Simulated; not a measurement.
Harmonic frequencies (cm⁻¹) at PBE0-D4/def2-TZVP from the program: 113, 132, 139, 164, 187, 210, 261, 395, 406, 488, 526, 544, 560, 657, 722, 1028, 1184, 1410, 1419, 3023, 3111, 3134, 3651, 3908.

Each molecule was computed in one conformer, which needn't be the lowest.

Q: Which molecule is it?
A. `[CH3][Nb](=[O])([OH])[OH]`
B. `[OH][Nb]([OH])([OH])([F])[F]`
C. `[CH3][Nb](=[O])([OH])[F]`
D. `[CH3][Nb](=[NH])([OH])[Cl]`

A: D.

Wall-clock times of runs on species here: PBE0-D4/def2-TZVP vibrational analysis (4 runs), 67 s to 2.3 min each. They ran on 3 to 4 threads of Arm Neoverse V1 or Intel Xeon at 2.6 GHz (where recorded), plus one NVIDIA H100 GPU for one of the runs. Some shared hosts and GPUs; development build.
